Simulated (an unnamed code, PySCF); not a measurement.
Reaction R1 → P1, each structure at its B3LYP-D3(BJ)/def2-TZVP stationary point, reached from a drawn start; harmonic modes at that level show minima.
R1, H8O2Si2 (SMILES O.[SiH3]O[SiH3]) (charge 0, multiplicity 1):
```tsv
atom	x (Å)	y (Å)	z (Å)
Si	1.5392	0.4473	0.2658
O	-0.0747	0.2644	-0.0465
Si	-1.4920	1.1022	0.0675
H	2.2903	-0.3049	-0.7584
H	1.8844	1.8865	0.1906
H	1.8492	-0.0677	1.6149
H	-1.9286	1.1715	1.4795
H	-2.4977	0.3826	-0.7394
H	-1.3015	2.4741	-0.4562
O	-0.1043	-2.6838	-0.2261
H	0.1057	-2.9404	-1.1294
H	-0.2698	-1.7320	-0.2624
```
P1, H8O2Si2 (SMILES O[SiH3].O[SiH3]) (charge 0, multiplicity 1):
```xyz
12

Si    -1.7208    -0.3962     0.3595
O     -3.3303    -0.4857    -0.0120
H     -1.1099    -1.7455     0.4514
H     -1.0992     0.3614    -0.7427
H     -1.4983     0.3000     1.6498
H     -3.9186    -0.9282     0.6040
Si     2.0874     0.1280    -0.2050
O      1.8537     1.7243    -0.5572
H      1.7267    -0.7488    -1.3450
H      3.4965    -0.1512     0.1670
H      1.2085    -0.1592     0.9466
H      2.3043     2.1010    -1.3163
```

P less R. No zero-point or thermal terms. One arrangement of each flexible species, with no search for the lowest. No counterpoise correction.

The values were computed with the unnamed code (Gaussian orbitals); PySCF for the D3/D4 terms. No computed number here is a measurement.

**Question.** What reaction energy does CAM-B3LYP-D3(BJ)/def2-TZVPPD give?

**Answer.** 7.2 kcal/mol

**Question.** Predict the reaction energy from B3LYP-D3(BJ)/def2-TZVPPD.

**Answer.** 7.3 kcal/mol

**Question.** Predict the reaction energy from B97M-V/def2-TZVPPD.

**Answer.** 6.0 kcal/mol

The unnamed code is a first-principles code.
